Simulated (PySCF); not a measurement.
# Telling isomers of C₄H₁₂O₂Si₂ apart by NMR

Computed data (PySCF 2.14.0 with density-fitted response routines): PBE0-D3(BJ)/def2-SVP structure, shieldings: GIAO PBE0/pcSseg-1. Non-relativistic Hamiltonian, single conformer, isolated molecule, equivalent nuclei averaged.

Scale: ¹H (σ = 31.27 ppm), ¹³C (σ = 184.41 ppm) against TMS (reference shieldings calculated alike). Where no couplings were computed, multiplicities follow the n + 1 count of equivalent neighbours, and m marks all less simple cases (inequivalent or close neighbours, rings, F or P nearby). Shifts are as computed. Against solution values, carbons near 30 ppm lie about +2 ppm off and those near 130 ppm about +5 ppm. Of 1211 compounds with measured shifts, 218 miss one by over three times the rms of a fit or turn the order of signals round; such compounds aren't used in these exercises.

(1) Tabulate the signals of `[SiH3]O[C@H]1COCC[SiH2]1`, `[SiH3]O[C@@H]1C[SiH2]CCO1` and their relative energies.

(2) What is the quickest way to tell [SiH3]O[C@H]1COCC[SiH2]1 from [SiH3]O[C@@H]1C[SiH2]CCO1?

Results:

(1) 
| SMILES | carbon types | δC | δH | E rel. (kcal/mol) |
| --- | --- | --- | --- | --- |
| [SiH3]O[C@H]1COCC[SiH2]1 | 1×CH 3×CH2 | 76.3, 69.3, 62.6, 11.3 | 4.83 (s, 3H), 4.47 (m, 1H), 4.18 (m, 1H), 4.17 (m, 1H), 4.00 (m, 1H), 3.25 (m, 1H), 3.16 (m, 1H), 3.13 (m, 1H), 0.94 (m, 1H), 0.62 (m, 1H) | 14.4 |
| [SiH3]O[C@@H]1C[SiH2]CCO1 | 1×CH 3×CH2 | 97.9, 57.4, 16.7, 9.0 | 5.25 (m, 1H), 4.81 (s, 3H), 4.37 (m, 1H), 4.02 (m, 1H), 3.99 (m, 1H), 3.78 (m, 1H), 1.08 (m, 1H), 1.01 (m, 1H), 0.94 (m, 1H), 0.52 (m, 1H) | 0.0 |

Energies are electronic energies at PBE0/pcSseg-1 on these geometries, without zero-point or thermal terms, each for the one conformer computed, which needn't be the lowest.

(2) Both give the same number of carbon signals, with the same numbers of each carbon type, so the positions decide. The first has an sp3 CH bonded to O and Si at 62.6 ppm, the second an sp3 carbon bearing two oxygens (CH) at 97.9 ppm. Their most deshielded carbons lie at 76.3 and 97.9 ppm. In the proton spectra the most deshielded non-exchanging signals are 4.83 (s, 3H) and 5.25 (m, 1H).

Time and hardware: of two timed runs behind this (PBE0/pcSseg-1 NMR shielding; inputs of 20 atoms), the shorter took 84 s of wall time and the longer 91 s, on one thread of Arm Neoverse N1. The hosts were shared with other jobs, which can slow a run.
